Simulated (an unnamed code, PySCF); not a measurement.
Process, species as SMILES: [O][N][O] -> O=N[O-] (an electron is taken up)
Geometries: B3LYP-D3(BJ)/def2-TZVP minima from the unnamed code.
Geometry of the first species:
```xyz
3

N     -0.0002     0.0281    -0.3196
O      1.0977    -0.0235     0.1382
O     -1.0975    -0.0011     0.1415
```
Charge 0, spin multiplicity 2.

Quantity: adiabatic electron affinity (0 K, with B3LYP-D3(BJ) harmonic zero-point energies), positive where the reaction releases energy, in eV. Cores are frozen in the correlated levels unless marked. UHF or UKS for open shells. No spin-orbit coupling. Non-relativistic. Anions need diffuse functions: aug- sets have them; def2-D sets add few; the other sets have none. CBS(X,Y): correlation extrapolated as X^-3; Hartree-Fock from the larger set. [CCSD(T)-MP2]/basis is that difference in the basis named.

```csv
level,program,adiabatic electron affinity (eV)
SVWN5/def2-TZVPD,unnamed code,2.12
PBE-D4/def2-TZVPD,unnamed code + dftd4,…
revPBE-D3(BJ)/def2-TZVPD,unnamed code + dftd3,1.93
revPBE-D4/def2-TZVPD,unnamed code + dftd4,1.97
TPSS-D4/def2-TZVPD,PySCF + dftd4,1.96
PBE0-D4/def2-TZVPD,unnamed code + dftd4,…
CAM-B3LYP/def2-TZVPD,unnamed code,2.28
B2PLYP/def2-TZVPD,unnamed code,…
SCS-MP2/aug-cc-pVDZ,unnamed code,2.15
CCSD/cc-pVTZ,unnamed code,1.67
CCSD(T) with core electrons/cc-pwCVTZ,unnamed code,…
"RI-MP2/CBS(aug-cc-pVTZ,aug-cc-pVQZ)+[CCSD(T)-MP2]/aug-cc-pVTZ",unnamed code,2.33
```

### Question
Some entries are withheld; supply them.

### Answer

- PBE-D4/def2-TZVPD, adiabatic electron affinity (eV): 1.99
- PBE0-D4/def2-TZVPD, adiabatic electron affinity (eV): 2.01
- B2PLYP/def2-TZVPD, adiabatic electron affinity (eV): 2.10
- CCSD(T) with core electrons/cc-pwCVTZ, adiabatic electron affinity (eV): 1.61
